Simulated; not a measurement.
The structure below was handed to an optimiser as a first guess. Diboron tetrafluoride (intended: SMILES FB(F)B(F)F), positions of F1 and B2 exchanged.

```xyz
6

F     -0.8570    -0.0575    -0.0416
B     -1.5567    -1.0398     0.4826
F     -1.6134     0.8357    -0.6417
B      0.8566     0.0545     0.0437
F      1.6746    -0.8307    -0.4848
F      1.4959     1.0378     0.6418
```
Charge 0, spin multiplicity 1.

Method: B3LYP (VWN5)/def2-TZVP, restricted.

After 71 energy evaluations the energy has fallen by 345.9 kcal/mol and it ends as a complex of BF3 + BF (closest contact B2···B4 2.9 Å). Against the start: No longer counted as bonds: F1–B2 (1.32 → 3.25 Å), F1–F3 (1.32 → 4.43 Å). Newly counted as bonds: F1–B4 (1.72 → 1.32 Å), B2–F3 (2.19 → 1.26 Å). The end point (C3v): minimum of the loosely bound pieces.

Final geometry:
```xyz
6

F      1.1729     0.8569    -1.0494
B     -1.7522    -0.1191    -0.0304
F     -3.0088    -0.2125    -0.0429
B      1.1478     0.0801     0.0175
F      1.2943    -1.2248    -0.1171
F      1.1460     0.6195     1.2223
```

Another start of this set ends 45.3 kcal/mol lower at this level (the intended structure, SMILES FB(F)B(F)F; D2d). On the way the run lingered on a plateau 2.45 kcal/mol above its end. Distances between the pieces and their soft modes are only loosely converged. Bonds are judged by distance (1.2 times the sum of covalent radii, 1.32 for bridging hydrogen, 1.5 where pieces are held stiffly; atoms across a flat four-ring of two O, N, S or halogen bridges, and doubly bridged s-block atoms, are not joined).
